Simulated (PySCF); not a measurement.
C5H7 (SMILES [CH]1CC12CC2), doublet, geometry from GFN2-xTB.

The PySCF input:
```python
from pyscf import gto, scf, dft

mol = gto.M(
    atom='''
C    -0.005921    0.062557    0.049199
C     0.052769    0.741468    1.297763
C    -0.041436   -0.735651    1.321739
C     0.716844    0.019145   -1.258714
C    -0.787096    0.067000   -1.219987
H     0.719895    1.443913    1.745386
H    -0.983005   -1.190907    1.605347
H     0.819495   -1.329858    1.614922
H     1.192554   -0.910537   -1.536923
H     1.253021    0.901122   -1.577312
H    -1.335845   -0.826101   -1.481285
H    -1.277075    0.985252   -1.510139
''',
    basis='cc-pvdz',
    charge=0,
    spin=1,
    verbose=4,
)

mf = dft.UKS(mol)
mf.xc = 'camb3lyp'
mf.grids.atom_grid = (99, 590)
mf.grids.prune = None
mf.kernel()
```

### Question
What does this run give for the Mulliken (on the basis functions themselves) charges in atom order, number of basis functions?

### Answer

```json
{
  "Mulliken (on the basis functions themselves) charges in atom order": "C1 -0.10, C2 -0.09, C3 0.02, C4 0.00, C5 0.01, H6 0.01, H7 0.03, H8 0.02, H9 0.03, H10 0.03, H11 0.03, H12 0.03",
  "number_of_basis_functions": "105"
}
```

These values belong to the state on which the SCF converged, which isn't shown to be the lowest.
